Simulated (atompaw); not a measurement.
**arsenic (As): PAW (atompaw) pseudisation with PBE, scalar-relativistic reference atom.**

Input for atompaw 4.2.0.5:

```
As 33
GGA-PBE scalarrelativistic loggrid 1500 logderivrange -6 5 276
4 4 3 0 0 0
4 1 1.5
0 0 0
c
c
c
v
c
c
v
v
2
1.55 1.30 1.20 1.45
y
-1.75
n
y
1.45
n
y
-3.4
n
modrrkj vanderbiltortho sinc
3 0 troulliermartins
1.55
1.55
1.45
1.45
0.55
0.55
PWSCFOUT
UPFDX 0.0125d0 UPFXMIN -7.d0 UPFZMESH 33.d0
END
```

Command:

```bash
atompaw < As.input > As.log
```

The program printed (summary file):

```
[... start of the log left out ...]
   Valence                  :     -355.17238744820736

 PAW parameters:
       lmax =            2
         rc =    1.5525204698859403
        irc =         1033
   rc_shape =    1.3002870399511302
    rc_vloc =    1.2051448576681847
    rc_core =    1.4511256307929303
   Vloc: Norm-conserving Troullier-Martins with l= 3;e=   0.0000E+00
   Projector type: modified RKKJ projectors + Vanderbilt ortho.
   Sinc^2 compensation charge shape zeroed at   1.3003E+00

 Number of basis functions     6
 No.   n  nodes  l      Energy         Cp coeff         Occ
  1    4    3    0   -0.2078057E+01 -0.6133853E+00  0.2000000E+01
  2  999    4    0   -0.1750000E+01 -0.1206210E+01  0.0000000E+00
  3    4    2    1   -0.1314106E+01 -0.1862178E+00  0.1500000E+01
  4  999    3    1    0.1450000E+01  0.5703843E+00  0.0000000E+00
  5    3    0    2   -0.4113867E+01  0.1141313E+00  0.1000000E+02
  6  999    1    2   -0.3400000E+01  0.1386152E-02  0.0000000E+00

 Eigenvalues of overlap operator (in the basis of projectors):
    1       -3.69972726E+00
    2       -9.16753505E-01
    3       -1.03400650E-03
    4        6.53554510E+00
    5        3.73417381E+01
    6        5.83734772E+01

The overlap operator has at least one negative eigenvalue!
It might be not positive definite...
Program is stopping.
This probably means that your projectors are too similar
or that your PAW basis is incomplete.
Advice: try to change your input parameters (f.i. : reference energies).
```

The run stopped because the overlap operator built from these waves and projectors is not positive definite.

The run took about 3.2 s on one core of a shared server CPU.
